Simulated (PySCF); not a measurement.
Isomers of C5H10OSi, mass 114.050 u with the commonest isotopes. Computed with PBE0-D3(BJ)/def2-SVP geometry optimisation, gas phase in PySCF 2.14.0. One conformer each, none proved a minimum here; rigid rotors.

Problem. Order these by dipole moment, smallest first.
A. `[CH3:1][O:2]/[CH:3]=[CH:4]\[C@@H:5]1[CH2:6][SiH2:7]1` with C1–O2–C3–C4 164°, C3–C4–C5–C6 -151°
B. `[CH2:1]=[CH:2][C@@H:3]1[CH2:4][O:5][SiH2:6][CH2:7]1` with C1–C2–C3–C4 -117°, C2–C3–C4–O5 -166°, C3–C4–O5–Si6 26°, C4–O5–Si6–C7 -3°, O5–Si6–C7–C3 -20°
C. `[CH2:1]=[C:2]([O:3][CH3:4])[C@@H:5]1[CH2:6][SiH2:7]1` with C1–C2–O3–C4 0°, C1–C2–C5–C6 -143°

Solution. C (0.72 D), A (1.42 D), B (1.64 D).

Problem. Order these by out-of-plane moment Σ m c² = (Ia + Ib − Ic)/2, smallest first.
A. `[CH2:1]=[CH:2][C@@H:3]1[CH2:4][O:5][SiH2:6][CH2:7]1` with C1–C2–C3–C4 -117°, C2–C3–C4–O5 -166°, C3–C4–O5–Si6 26°, C4–O5–Si6–C7 -3°, O5–Si6–C7–C3 -20°
B. `[CH3:1][O:2]/[CH:3]=[CH:4]\[C@@H:5]1[CH2:6][SiH2:7]1` with C1–O2–C3–C4 164°, C3–C4–C5–C6 -151°
C. `[CH2:1]=[C:2]([O:3][CH3:4])[C@@H:5]1[CH2:6][SiH2:7]1` with C1–C2–O3–C4 0°, C1–C2–C5–C6 -143°

Solution. A (17.61 u·Å²), B (34.01 u·Å²), C (37.87 u·Å²).

Problem. Order these by radius of gyration √(Σ m r²/M), largest first.
A. `[CH3:1][O:2]/[CH:3]=[CH:4]\[C@@H:5]1[CH2:6][SiH2:7]1` with C1–O2–C3–C4 164°, C3–C4–C5–C6 -151°
B. `[CH2:1]=[CH:2][C@@H:3]1[CH2:4][O:5][SiH2:6][CH2:7]1` with C1–C2–C3–C4 -117°, C2–C3–C4–O5 -166°, C3–C4–O5–Si6 26°, C4–O5–Si6–C7 -3°, O5–Si6–C7–C3 -20°
C. `[CH2:1]=[C:2]([O:3][CH3:4])[C@@H:5]1[CH2:6][SiH2:7]1` with C1–C2–O3–C4 0°, C1–C2–C5–C6 -143°

Solution. A (2.323 Å), B (2.009 Å), C (1.975 Å).

```json
{"SMILES": "C=C[C@@H]1CO[SiH2]C1", "point group": "C1", "Ia (u·Å²)": "95.67", "Ib (u·Å²)": "382.28", "Ic (u·Å²)": "442.73", "κ": "-0.91", "μa (D)": "1.21", "μb (D)": "1.07", "μc (D)": "0.29"}
{"SMILES": "C=C(OC)[C@@H]1C[SiH2]1", "point group": "C1", "Ia (u·Å²)": "129.16", "Ib (u·Å²)": "353.76", "Ic (u·Å²)": "407.18", "κ": "-0.86", "μa (D)": "0.50", "μb (D)": "0.52", "μc (D)": "0.02"}
{"SMILES": "CO/C=C\\[C@@H]1C[SiH2]1", "point group": "C1", "Ia (u·Å²)": "81.78", "Ib (u·Å²)": "567.71", "Ic (u·Å²)": "581.47", "κ": "-0.99", "μa (D)": "1.36", "μb (D)": "0.36", "μc (D)": "0.13"}
```

Cost: 3 timed runs behind this (PBE0-D3(BJ)/def2-SVP geometry optimisation; inputs of 17 atoms) took 84 s to 2.6 min of wall time each, on one thread of Arm Neoverse V1 or Arm Neoverse V2. The hosts were shared with other jobs.
